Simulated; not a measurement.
The mean radii <r> (bohr) of the occupied orbitals of an atom or ion are listed with their occupations. Method: non-relativistic Kohn-Sham, r2SCAN, spin-polarised, spherical densities, point nucleus; meta-GGA in the generalised Kohn-Sham scheme; computed with a radial shooting solver on a logarithmic mesh with Libxc functionals.

orbital  occ.      <r>
1s down     1  0.01453
1s up       1  0.01453
2s up       1  0.06052
2s down     1  0.06052
2p up       3  0.05097
2p down     3  0.05097
3s up       1   0.1492
3s down     1   0.1492
3p up       3   0.1411
3p down     3   0.1411
3d up       5   0.1217
3d down     5   0.1217
4s up       1   0.3111
4s down     1   0.3111
4p up       3   0.3088
4p down     3   0.3088
4d up       5   0.3013
4d down     5   0.3013
4f up       7   0.2814
4f down     7   0.2814
5s up       1   0.6237
5s down     1   0.6238
5p up       3   0.6433
5p down     3   0.6433
5d up       5   0.6939
5d down     5   0.6939
6s up       1    1.402
6s down     1    1.396
6p up       3    1.560
5f up       7   0.8808
5f down     7   0.8785
6p down     3    1.551
6d up       1    2.241
7s up       1    3.618
7s down     1    3.718

Name the element and its charge. Open shells, if any, are filled with parallel spins first.

Answer. Z = 104, rutherfordium, charge +1: Rf+ in [Rn] 5f14 6d1 7s2. The 1s radius gives Z: for a bare nucleus <r> = 1.5/Z, 0.01442 bohr for Z = 104, and screening makes it slightly larger (0.01453 here). The occupations add up to 103, and the charge is Z minus that.

Timing: the run behind this took 0.3 s of wall time on one thread (processor not recorded).
